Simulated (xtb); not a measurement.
HF₅OW, charge -1, doublet, at a GFN2-xTB geometry (such geometries of metal compounds can be far from the true shape; here W–O–H is straight, where a hydroxide is normally bent) (the multiplicity is a formal guess).

xtb was given this input:
```
$ xtb coord --gfn 0 --chrg -1 --uhf 1 --json

# file coord
$coord
      0.0095496554      -0.0196142611       0.0045351159  w
     -1.5188753851       3.1196569807      -0.7213116554  f
      2.8955249932       1.8643624096       1.5758615126  f
      1.7326094569       0.1559835879      -3.3640727214  f
     -1.8007055678      -0.0161192505       3.3317339894  f
     -2.9636211040      -1.7244980721      -1.6082002446  f
      1.4898807881      -3.0601042083       0.7075421471  o
      2.2698881495      -4.6621812867       1.0779664888  h
$end
```

**Question.** What partial charges in atom order does GFN0-xTB run with xtb 6.7.1 give?

**Answer.** W1 1.60, F2 -0.41, F3 -0.37, F4 -0.37, F5 -0.37, F6 -0.37, O7 -1.05, H8 0.35

**Question.** Give the total energy at the level GFN0-xTB.

**Answer.** -27.5085 Eh
